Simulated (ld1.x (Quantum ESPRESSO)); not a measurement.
U (Z = 92) ultrasoft: all-electron and pseudo phase curves

| Quantity | Value |
| --- | --- |
| Element | U |
| Generator | ld1.x (Quantum ESPRESSO) 7.5 |
| Type | ultrasoft |
| Functional | LDA (PZ) |
| Relativity | scalar-relativistic |
| Frozen core | [Xe] 4f14 5d10 |
| Valence charge | 14 |
| Reference configuration | 5f3 6s2 6p6 6d1 7s0 7p0 (charge +2) |
| Partial waves | 6s (bound): rcut 1.85, rcutus 2.40 bohr; 7s (bound, empty): rcut 1.85, rcutus 2.40 bohr; 6p (bound): rcut 2.30, rcutus 2.50 bohr; 7p (bound, empty): rcut 2.30, rcutus 2.50 bohr; 6d (bound): rcut 3.20, rcutus 4.15 bohr; 6d channel at -0.5 Ry: rcut 3.20, rcutus 4.15 bohr; 5f (bound): rcut 1.75, rcutus 2.15 bohr; 5f channel at 0.95 Ry: rcut 1.75, rcutus 2.15 bohr |
| Local potential | all-electron potential smoothed inside 2.25 bohr (lloc = -1) |
| Core correction | Bessel-smoothed model core, default radius (core density twice the valence density) |
| Augmentation charge | built from norm-conserving waves at rcut, not smoothed further |

The phase is arctan(r·u′/u) with u = r·R(r), unwrapped; energies in Ry, scanned from -7 to 5 Ry. A pole is an energy at which the radial function vanishes at the test radius. The pseudo phase is shifted by a multiple of π to meet the all-electron one at the reference energy, and phase errors are pseudo minus all-electron; the curves can meet again beyond the range given. Levels narrower than the energy grid can be missing from the lists of poles.

Problem. For each channel, where are the poles, and over which energies does the pseudopotential scatter like the atom?

Solution.

```json
{"channel": "s", "radius (bohr)": "4.52", "reference energy (Ry)": "-1.11", "poles, all-electron": "-0.77, 2.21", "poles, pseudo": "-0.46, 2.83", "unbroken range about the reference energy with phases within 0.05 rad": "not even at the reference energy", "phase error 1 Ry above the reference energy (rad)": "+0.129"}
{"channel": "p", "radius (bohr)": "4.52", "reference energy (Ry)": "-0.75", "poles, all-electron": "-2.67, 0.01, 3.27", "poles, pseudo": "-2.67, -2.06, 0.40, 4.36", "unbroken range about the reference energy with phases within 0.05 rad": "not even at the reference energy", "phase error 1 Ry above the reference energy (rad)": "+0.092"}
{"channel": "d", "radius (bohr)": "4.52", "reference energy (Ry)": "-1.06", "poles, all-electron": "-0.94, 1.31, 4.90", "poles, pseudo": "-1.34, -0.93, -0.51", "unbroken range about the reference energy with phases within 0.05 rad": "-1.1 to -0.8", "phase error 1 Ry above the reference energy (rad)": "-2.510"}
{"channel": "f", "radius (bohr)": "4.52", "reference energy (Ry)": "-1.22", "poles, all-electron": "-1.20, 0.65, 3.34", "poles, pseudo": "-1.20, 0.89, 2.29", "unbroken range about the reference energy with phases within 0.05 rad": "below -0.4", "phase error 1 Ry above the reference energy (rad)": "+0.265"}
```

An occupied level of the Bessel-basis test differs from the generator's by 0.93 Ry, so cutoffs and ghosts were not judged. Its overlap operator is not positive definite in a basis up to 400 Ry (lowest eigenvalue d -1.81), so the file is unfit for use: the generalised eigenproblem breaks down once the basis is large enough, and its test numbers describe a broken file.

Phases in the s channel:

```
E (Ry)  all-electron  pseudo
 -7.00         1.480   1.480
 -6.48         1.475   1.475
 -5.96         1.470   1.470
 -5.44         1.464   1.464
 -4.92         1.457   1.457
 -4.40         1.449   1.449
 -3.88         1.437   1.436
 -3.36         1.421   1.422
 -2.84         1.397   1.399
 -2.32         1.357   1.361
 -1.80         1.258   1.275
 -1.28         0.104   0.805
 -0.76        -1.573  -1.405
 -0.24        -1.750  -1.634
  0.28        -2.085  -1.775
  0.80        -4.138  -2.221
  1.32        -4.566  -4.270
  1.84        -4.670  -4.577
  2.36        -4.728  -4.666
  2.88        -4.780  -4.717
  3.40        -4.857  -4.760
  3.92        -5.104  -4.814
  4.44        -7.260  -4.928
  4.96        -7.691  -5.767
```

Timing: the run behind this took 1.9 s of wall time on one thread (processor not recorded).
